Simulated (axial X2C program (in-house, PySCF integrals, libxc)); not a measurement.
# Spin–orbit effects down a group: molecules with C (ions), PBE0

All values come from calculations with an in-house all-electron X2C program for linear molecules (integrals from PySCF), spin-free (one-electron X2C) or two-component (2c: spin–orbit coupling with atomic mean-field Coulomb and Gaunt terms, which also bring small scalar terms), in Dyall basis sets with cores contracted in-house; open shells are unrestricted.

Basis sets: At dyall-acv3z, Br dyall-acv3z, C dyall-av3z, Cl dyall-av3z, F dyall-av3z, I dyall-acv3z.

| molecule | spin-free state | Re (Å) | ωe (cm⁻¹) | De (eV) | 2c state | Re 2c (Å) | ωe 2c (cm⁻¹) | De 2c (eV) |
| --- | --- | --- | --- | --- | --- | --- | --- | --- |
| CF⁻ | M_S = 1, Λ = 0 | 1.408 | 846.6 | 3.16 | Ω = 1 | 1.408 | 846.6 | 3.16 |
| CCl⁻ | M_S = 1, Λ = 0 | 1.854 | 520.3 | 2.04 | Ω = 1 | 1.854 | 520.3 | 2.05 |
| CBr⁻ | M_S = 1, Λ = 0 | 2.027 | 442.7 | 1.85 | Ω = 1 | 2.027 | 442.3 | 1.85 |
| CI⁻ | M_S = 1, Λ = 0 | 2.224 | 402.6 | 1.70 | Ω = 1 | 2.227 | 400.5 | 1.71 |
| AtC⁻ | M_S = 1, Λ = 0 | 2.334 | 378.9 | 1.64 | Ω = 1 | 2.359 | 363.4 | 1.66 |

Fragments in 2c: F- + C, Cl- + C, Br- + C, I- + C, At- + C. Each entry is the lowest single determinant of a limited PBE0 search at one distance. De goes to single-determinant-based atoms at the same level (for ions the charge split of lowest energy) and is withheld (n/a) where an atom does not fit its ground term or J level. Main or longest-lived isotopes. One determinant is a doubtful description, or other states lie close, for CF⁻, CCl⁻, CBr⁻, CI⁻, AtC⁻; these need not be ground states, and all values refer to the states named. Some open-shell Ω = 0 determinants are out of reach, so the Ω given for CF⁻, CCl⁻, CBr⁻, CI⁻, AtC⁻ need not be the lowest component. With several unpaired electrons the Ω given is that of one determinant, not necessarily of the lowest component. Some light 2c atoms are not at their ground J level, so De misses part of their lowering (0.04 eV or less). The functionals have no current term, which raises determinants with orbital currents.

Timing: 10 timed runs behind this (inputs of 2 atoms) took 3.1 to 19 s of wall time each (median 5 s), on one thread of Arm Neoverse V1 or Arm Neoverse V2. The hosts were shared with other jobs.
